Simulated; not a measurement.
`C=C(Cl)[SiH2][SiH3]` + `C=CBBr` → `C=CB[SiH2][SiH3]` + `C=C(Cl)Br`  (formal exchange of groups at the Si–C bond)

Gas-phase electronic energies from the program, PBE0-D4/def2-TZVP geometries. CCSD(T)/CBS is the MP2 limit (def2-TZVPP, def2-QZVPP) plus CCSD(T) − MP2 in def2-TZVPP, frozen cores. Functionals use def2-TZVPP. B3LYP here is the variant with VWN-RPA as its local correlation; programs differ in this. For Br outer-core shells are correlated without core-valence functions, which leaves a few kJ/mol of doubt a bond. Scalar relativity is left out up to krypton. One conformer a species, not always the lowest.

```csv
level,ΔE (kJ/mol)
B3LYP,165.8
CCSD(T)/def2-TZVPP,170.7
```

Task: What does CCSD(T)/CBS give? (An estimate is asked.)

Result: the program gave: +173.6 kJ/mol. The listed levels differ from it by -7.8, -2.9 kJ/mol.

Largest T1 diagnostic among the species: 0.013.

From PBE to PBE0 (25 % exact exchange), in def2-TZVPP and without D4, ΔE moves by +8.6 kJ/mol. In def2-TZVPP, CCSD(T) changes the Hartree–Fock value by −17.2 kJ/mol (the triples alone add −2.1 kJ/mol) and MP2 changes it by −11.4 kJ/mol.

CCSD(T)/CBS has its own doubt, a few kJ/mol and more with outer-core shells, so smaller differences from it don't rank the levels.

Wall times of runs on species here (6 to 14 atoms): PBE0-D4/def2-TZVPP single point (4 runs), 1.7 to 4.4 s each on 2 to 4 threads; PBE0-D4/def2-TZVP vibrational analysis (2 runs), 54 s to 2.4 min each on 2 threads. They ran on various AMD EPYC, Arm Neoverse and Intel Xeon processors (where recorded). Some hosts were shared, and the program was a development build.
